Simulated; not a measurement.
The numbers below are computed, except where a source is named.
Neutral moscovium, 115 electrons, occupied as [Rn] 5f14 6d9 7s2 7p3 7d1 (a chosen configuration; the ground configuration is not known).

Level of theory: scalar-relativistic Kohn-Sham, MS2 meta-GGA, spin-unpolarised, spherical densities, finite nucleus; meta-GGA in the generalised Kohn-Sham scheme; Fermi nuclear charge, rms radius 6.1 fm (estimated from 0.836 A^(1/3) + 0.57 fm) (a radial shooting solver on a logarithmic mesh with Libxc functionals).

Energy parts (eV):
total: -1372143.39
kinetic: 1862343.58
electron-nucleus: -3697124.57
Hartree: 482082.86
exchange-correlation: -19445.26

Orbitals (lengths in bohr, moments of r in powers of bohr):
orbital  occ.  eigenvalue (eV)      <r^2>      <r^4>
1s          2        -206964.0  0.0001274  5.216e-08
2s          2        -42744.45   0.001845  6.211e-06
2p          6        -31444.51   0.001988  8.048e-06
3s          2        -11548.59    0.01209  0.0002230
3p          6        -8544.736    0.01490  0.0003483
3d         10        -6824.086    0.01282  0.0002848
4s          2        -3358.852    0.05394   0.004142
4p          6        -2388.310    0.06965   0.006996
4d         10        -1733.248    0.07534   0.008554
4f         14        -1140.155    0.06767   0.007648
5s          2        -904.3263     0.2064    0.05885
5p          6        -580.5585     0.2806     0.1102
5d         10        -339.4812     0.3572     0.1852
6s          2        -184.6396     0.8264     0.9475
5f         14        -120.7739     0.4964     0.3990
6p          6         -94.1960      1.286      2.354
6d          9         -29.1766      2.348      8.673
7s          2         -24.3771      4.425      28.66
7p          3          -8.2574      9.576      144.3
7d          1          -0.6662      82.12      12290

The highest occupied level is 7d at -0.666 eV. Summed over all electrons, <r^2> = 165.3 bohr^2, which gives a Langevin (diamagnetic) susceptibility term of -131 x 10^-6 cm^3/mol.

Timing: the run behind this took 0.25 s on one thread (processor not recorded).
